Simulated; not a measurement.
`[CH3][Al]([CH3])[N]=C=O` + `OB(O)O[SiH3]` → `[CH3][Al]([CH3])[O]B(O)O` + `O=C=N[SiH3]`  (redistribution)

Calculated with an electronic-structure code (gas phase, PBE0-D4/def2-TZVP geometries, no zero-point term in ΔE). CCSD(T)/CBS is the MP2 limit (def2-TZVPP, def2-QZVPP) plus CCSD(T) − MP2 in def2-TZVPP, frozen cores. One conformer a species, not always the lowest.

`[CH3][Al]([CH3])[N]=C=O`:

```xyz
12

C    -1.350   -1.437   -0.201
Al   -0.062   -0.008    0.060
C     0.025    1.241    1.545
N     1.183    0.177   -1.204
C     2.017    0.301   -2.050
O     2.832    0.423   -2.878
H    -0.850   -2.411   -0.204
H    -1.847   -1.342   -1.171
H    -2.122   -1.462    0.572
H    -0.069    2.272    1.190
H    -0.754    1.070    2.291
H     0.995    1.176    2.049
```

`OB(O)O[SiH3]`:

```xyz
10

O    -0.934    0.243   -1.400
B     0.267    0.561   -0.835
O     1.147    1.354   -1.515
O     0.571    0.081    0.406
Si   -0.309   -0.882    1.421
H    -1.046    0.631   -2.270
H     1.953    1.508   -1.018
H    -1.586   -0.223    1.792
H    -0.587   -2.195    0.787
H     0.523   -1.078    2.632
```

`[CH3][Al]([CH3])[O]B(O)O`:

```xyz
15

C     1.556   -1.359   -0.584
Al    0.644    0.332   -0.282
C     1.173    2.068   -0.980
O    -0.711    0.342    0.763
B    -1.794   -0.428    1.009
O    -2.547   -0.292    2.149
O    -2.177   -1.377    0.093
H     2.201   -1.340   -1.466
H     2.187   -1.618    0.273
H     0.832   -2.171   -0.701
H     2.147    2.047   -1.475
H     1.212    2.818   -0.184
H     0.440    2.429   -1.709
H    -2.203    0.401    2.716
H    -2.961   -1.852    0.378
```

`O=C=N[SiH3]`:

Cartesian coordinates in Å:
```
O -2.786 0.202 1.171
C -1.714 0.124 0.721
N -0.620 0.043 0.261
Si 0.949 -0.069 -0.399
H 1.910 -0.345 0.694
H 1.285 1.215 -1.059
H 0.975 -1.171 -1.389
```

```csv
species,SCS-MP2/def2-QZVPP energy (Eh)
`[CH3][Al]([CH3])[N]=C=O`,-489.60219
`OB(O)O[SiH3]`,-542.48487
`[CH3][Al]([CH3])[O]B(O)O`,-573.34214
`O=C=N[SiH3]`,-458.74157
```

Q: Work out ΔE.

A: ΔE = (-573.34214) + (-458.74157) − (-489.60219) − (-542.48487) = 0.00335 Eh = +0.09 eV. CCSD(T)/CBS gives +0.09 eV.

Largest T1 diagnostic among the species: 0.016.

In def2-TZVPP, CCSD(T) changes the Hartree–Fock value by −0.05 eV (the triples alone add −0.00 eV) and MP2 changes it by −0.06 eV.

Wall-clock times of runs on species here (7 to 15 atoms): PBE0-D4/def2-TZVPP single point (4 runs), 1.6 to 2.8 s each on 2 to 4 threads, plus one NVIDIA H100 GPU for one of the runs; MP2/def2-QZVPP single point (4 runs), 4 to 22 s each on 2 to 4 threads, plus one NVIDIA H100 GPU for one of the runs; CCSD(T)/def2-TZVPP single point (4 runs), 8 s to 3.3 min each on 2 to 4 threads, plus one NVIDIA H100 GPU for one of the runs; PBE0-D4/def2-TZVP vibrational analysis (3 runs), 55 s to 2.7 min each on 2 to 4 threads. They ran on AMD EPYC 7R13 or Arm Neoverse V1 (where recorded). Some hosts and some GPUs were shared, so the times are rough. The program was a development build.
